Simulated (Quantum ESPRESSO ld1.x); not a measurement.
Results of a calculation; reference values are marked as such.
Np LXXVII, 17 electrons, occupied as [Ne] 3s2 3p5. Level of theory: Dirac Kohn-Sham, LDA (Slater exchange, Perdew-Zunger correlation), spin-unpolarised, spherical densities, point nucleus; open shells are shared between the two j in proportion to 2j + 1 (ld1.x of Quantum ESPRESSO 7.5).

Unscreened Slater integrals over Kohn-Sham orbitals (hartree). Large and small components are both included.

integral,value
"F0(3p3/2,3p3/2)",6.3187
"F2(3p3/2,3p3/2)",3.1126
"F0(3p3/2,3p1/2)",6.6657
"G2(3p3/2,3p1/2)",3.0568
"F0(3p3/2,3s1/2)",6.4433
"G1(3p3/2,3s1/2)",4.1209
"F0(3p3/2,2p3/2)",8.3686
"F2(3p3/2,2p3/2)",2.2402
"G0(3p3/2,2p3/2)",0.91251
"G2(3p3/2,2p3/2)",0.99831
"F0(3p3/2,2p1/2)",8.7121
"G2(3p3/2,2p1/2)",0.96607
"F0(3p1/2,3p1/2)",7.1111
"F0(3p1/2,3s1/2)",6.8211
"G1(3p1/2,3s1/2)",4.1273
"F0(3p1/2,2p3/2)",9.2088
"G2(3p1/2,2p3/2)",1.0316
"F0(3p1/2,2p1/2)",9.6662
"G0(3p1/2,2p1/2)",1.2013
"F0(3s1/2,3s1/2)",6.5954
"F0(3s1/2,2p3/2)",8.5672
"G1(3s1/2,2p3/2)",0.89639
"F0(3s1/2,2p1/2)",8.9129
"G1(3s1/2,2p1/2)",0.91622
"F0(2p3/2,2p3/2)",16.663
"F2(2p3/2,2p3/2)",7.9113
"F0(2p3/2,2p1/2)",18.261
"G2(2p3/2,2p1/2)",7.4795
"F0(2p1/2,2p1/2)",20.627

The run behind this took 0.78 s of wall time on one thread (processor not recorded).
